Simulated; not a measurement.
B2+, 3 electrons, occupied as [He] 2s1 (the NIST ground configuration).

Calculated with a radial shooting solver on a logarithmic mesh with Libxc functionals: scalar-relativistic Kohn-Sham, r2SCAN, spin-polarised, spherical densities, finite nucleus; open shells are filled with parallel spins first; meta-GGA in the generalised Kohn-Sham scheme; Fermi nuclear charge, rms radius 2.406 fm.

Energy parts (eV):
| part | energy |
|---|---|
| total | -637.622 |
| kinetic | 636.706 |
| electron-nucleus | -1391.902 |
| Hartree | 206.751 |
| exchange-correlation | -89.178 |

Orbitals (lengths in bohr, moments of r in powers of bohr; <r^-3> diverges for s and p1/2):
orbital  occ.  eigenvalue (eV)  <r^-3>   <1/r>
1s up       1        -214.3508       -   4.683
1s down     1        -213.7011       -   4.670
2s up       1         -32.9187       -  0.8769
2p up       0         -26.0275   1.487  0.7911

The highest occupied level is 2s up at -32.919 eV. For comparison, the ionisation energy in NIST's Atomic Spectra Database is 37.931 eV (measured). In exact Kohn-Sham theory the highest level is minus the ionisation energy, but local and semilocal functionals leave it too shallow, through self-interaction and a potential that decays too fast; potentials with the right tail come closer. The electron density at the nucleus is 72.61 e/bohr^3 (large components only). The spin density at the nucleus is 2.567 e/bohr^3 (1s 0.214, 2s 2.353). Summed over all electrons, <r^2> = 3.381 bohr^2, which gives a Langevin (diamagnetic) susceptibility term of -2.68 x 10^-6 cm^3/mol. Spin moment in Bohr magnetons: 1. The density falls to 0.001 e/bohr^3 at r = 2.85 bohr.

Cost: the run behind this took 0.13 s (wall time) on one thread (processor not recorded).
